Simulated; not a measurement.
The numbers below are computed, except where a source is named.
Species: V VIII. Configuration: [Ne] 3s1.75 3p4 4s0.25 (fractional occupations, a model configuration). Code: a radial shooting solver on a logarithmic mesh with Libxc functionals. Model: scalar-relativistic Kohn-Sham, PBE, spin-polarised, spherical densities, finite nucleus; open shells are filled with parallel spins first; Fermi nuclear charge, rms radius 3.6002 fm.

X-ray form factor f0, the Fourier transform of the density (f0(0) = 16):

sin(theta)/lambda (1/angstrom)  f0 (electrons)
0.05                                    15.874
0.1                                     15.510
0.15                                    14.949
0.2                                     14.246
0.25                                    13.455
0.3                                     12.629
0.4                                     11.018
0.5                                      9.615
0.6                                      8.492
0.8                                      6.975
1                                        5.979
1.25                                     4.921
1.5                                      3.949
2                                        2.506

Time and hardware: the run behind this took 0.16 s on one thread (processor not recorded).
